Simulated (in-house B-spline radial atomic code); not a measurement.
Ionising the mendelevium ion Md³²⁺ with different functionals

Computed with a B-spline radial code for spherical atoms: four-component Dirac-Coulomb Hamiltonian, Fermi nucleus of rms radius 5.89206 fm, spin-restricted, spherical fractional occupations for the functionals. The ionisation energy is the difference of two self-consistent energies, [Xe] 4f14 5d1 → [Xe] 4f14, without Breit or QED terms; ε is the level of the shell that loses the electron (mean over j). The electron is taken from both j subshells in proportion to 2j + 1, so the result is a j average, not the step between ground levels.

```csv
method,rung,ΔSCF (eV),-ε(5d) (eV)
LDA exchange-only,LDA,981.42,963.03
PW91,GGA,983.42,965.08
OLYP,GGA,?,?
BP86,GGA,?,?
```

(1) What does OLYP give?

(2) What does BP86 give?

(3) How do they compare with the NIST value?

## Answers

(1) ΔSCF 984.74 eV, and -ε(5d) = 966.46 eV.

(2) ΔSCF 983.33 eV, and -ε(5d) = 965.01 eV.

(3) NIST lists 994 eV ± 4 (tabulated theory, ground level to ground level). Errors run from -12.58 to -9.26 eV. The correlated functionals all miss on the same side by more than they spread, so the cause is common to them (Breit-QED terms, spin polarisation, the choice among j levels, multiplet and fine-structure energies, or a listed next ion that isn't the cheapest removal here) and closeness doesn't rank the functionals.

Timing: 4 timed runs behind this took 2 to 2.5 s of wall time each, on one thread (processor not recorded).
